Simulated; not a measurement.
Isoelectronic series with 64 electrons, each ion in its NIST ground configuration. Calculated with a radial shooting solver on a logarithmic mesh with Libxc functionals: scalar-relativistic Kohn-Sham, r2SCAN, spin-polarised, spherical densities, finite nucleus; open shells are filled with parallel spins first (spin-orbit coupling, left out, can overturn this in heavy ions); meta-GGA in the generalised Kohn-Sham scheme; Fermi nuclear charge, rms radius of each element as measured or else 0.836 A^(1/3) + 0.57 fm. Total energies (hartree) and orbital eigenvalues (Ry) (* marks an orbital that is empty in some or all of the ions):

| ion | configuration | E (hartree) | 4f down* | 5d up* | 6s down* | 6s up* | 4f up |
|---|---|---|---|---|---|---|---|
| Gd | [Xe] 4f7 5d1 6s2 | -11271.8965 | -0.27230 | -0.22258 | -0.27540 | -0.33234 | -0.81151 |
| Hf8+ | [Kr] 4d10 4f13 5s2 5p3 | -15059.3015 | -10.29394 | -7.50885 | -5.89604 | -5.92918 | -10.48275 |
| Ra24+ | [Kr] 4d10 4f14 5s2 5p2 | -24735.3479 | -62.08304 | -41.24119 | -31.75931 | -31.76710 | -62.16928 |
| Cm32+ | [Kr] 4d10 4f14 5s2 5p2 | -30740.7756 | -101.0302 | -66.56703 | -51.56880 | -51.61857 | -101.1304 |

Estimate the row of Hg16+ ([Kr] 4d10 4f14 5s2 5p2).

Answer. E (hartree) -19532.1696; 4f down* -31.50513; 5d up* -21.42626; 6s down* -16.57210; 6s up* -16.55536; 4f up -31.57920.

Cost: 5 timed runs behind this took 0.25 to 0.27 s of wall time each (median 0.26 s), on one thread (processor not recorded).
